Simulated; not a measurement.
Question: Coulomb parameter of the 5f shell of the mendelevium ion Md2+ in the model configuration [Rn] 5f11.5 7s1.5, as a second difference U = [E(n + 0.25) + E(n - 0.25) - 2 E(n)] / (0.25)^2 with all orbitals relaxed. "Bare": the charge of the atom changes with n. "Screened": the 7s shell takes up the change at fixed total charge, which measures U(5f,5f) + U(7s,7s) - 2 U(5f,7s). Method: scalar-relativistic Kohn-Sham, PBEsol, spin-unpolarised, spherical densities, finite nucleus; Fermi nuclear charge, rms radius 5.89 fm (estimated from 0.836 A^(1/3) + 0.57 fm); computed with a radial shooting solver on a logarithmic mesh with Libxc functionals. Estimate both.

Answer: U(bare) = 15.662 eV, U(screened by 7s) = 4.998 eV, against the Slater integral F0(5f,5f) = 24.272 eV with frozen orbitals.

Cost: 5 timed runs behind this needed 0.24 to 0.25 s of wall time each (median 0.25 s), on one thread (processor not recorded).
